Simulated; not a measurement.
Polarisabilities and homonuclear dispersion coefficients (atomic units). Level of theory: scalar-relativistic Kohn-Sham, LB94 model potential, spin-unpolarised, spherical densities, finite nucleus; Fermi nuclear charge, rms radius of each element as measured or else 0.836 A^(1/3) + 0.57 fm (a radial shooting solver on a logarithmic mesh with Libxc functionals). Response by self-consistent Sternheimer equations with the Hartree and adiabatic LDA kernel, the relativistic mass of each level held fixed and spin-orbit coupling left out. For heavy and open-shell atoms this level of theory can miss by tens of per cent. "Uncoupled" leaves out the induced potential. Quadrupole and octupole values are given only where no p, d or f shell is open.

[
 {"species": "Po+", "configuration": "[Hg] 6p3", "alpha1 (bohr^3)": "23.77", "alpha1, uncoupled": "38.03", "alpha2 (bohr^5)": "-", "alpha3 (bohr^7)": "-", "C6": "-", "C8": "-", "recommended alpha1": "-"},
 {"species": "Ga", "configuration": "[Ar] 3d10 4s2 4p1", "alpha1 (bohr^3)": "40.19", "alpha1, uncoupled": "57.42", "alpha2 (bohr^5)": "-", "alpha3 (bohr^7)": "-", "C6": "295.6", "C8": "-", "recommended alpha1": "50 +/- 3"},
 {"species": "Kr2+", "configuration": "[Ar] 3d10 4s2 4p4", "alpha1 (bohr^3)": "7.327", "alpha1, uncoupled": "11.52", "alpha2 (bohr^5)": "-", "alpha3 (bohr^7)": "-", "C6": "35.95", "C8": "-", "recommended alpha1": "-"},
 {"species": "Ta", "configuration": "[Xe] 4f14 5d3 6s2", "alpha1 (bohr^3)": "62.83", "alpha1, uncoupled": "125.5", "alpha2 (bohr^5)": "-", "alpha3 (bohr^7)": "-", "C6": "731.7", "C8": "-", "recommended alpha1": "74 +/- 20"},
 {"species": "B+", "configuration": "[He] 2s2", "alpha1 (bohr^3)": "10.92", "alpha1, uncoupled": "21.28", "alpha2 (bohr^5)": "29.56", "alpha3 (bohr^7)": "178.0", "C6": "28.81", "C8": "539.3", "recommended alpha1": "-"},
 {"species": "Mg3+", "configuration": "[He] 2s2 2p5", "alpha1 (bohr^3)": "0.3564", "alpha1, uncoupled": "0.4220", "alpha2 (bohr^5)": "-", "alpha3 (bohr^7)": "-", "C6": "0.3298", "C8": "-", "recommended alpha1": "-"},
 {"species": "Fm", "configuration": "[Rn] 5f12 7s2", "alpha1 (bohr^3)": "79.47", "alpha1, uncoupled": "139.4", "alpha2 (bohr^5)": "-", "alpha3 (bohr^7)": "-", "C6": "980.7", "C8": "-", "recommended alpha1": "113 +/- 20"},
 {"species": "Ir3+", "configuration": "[Xe] 4f14 5d6", "alpha1 (bohr^3)": "6.543", "alpha1, uncoupled": "10.07", "alpha2 (bohr^5)": "-", "alpha3 (bohr^7)": "-", "C6": "37.17", "C8": "-", "recommended alpha1": "-"},
 {"species": "C", "configuration": "[He] 2s2 2p2", "alpha1 (bohr^3)": "11.97", "alpha1, uncoupled": "16.81", "alpha2 (bohr^5)": "-", "alpha3 (bohr^7)": "-", "C6": "46.91", "C8": "-", "recommended alpha1": "11.3 +/- 0.4"}
]

Recommended values: Schwerdtfeger and Nagle, table of static dipole polarisabilities (2023 update), measured or computed.

Beside tabulated values, note that spin-unpolarised runs miss the spin-polarisation part of the exchange energy of open shells.

Time and hardware: 9 timed runs behind this took 0.17 to 2.1 s of wall time each (median 0.91 s), on one thread (processor not recorded).
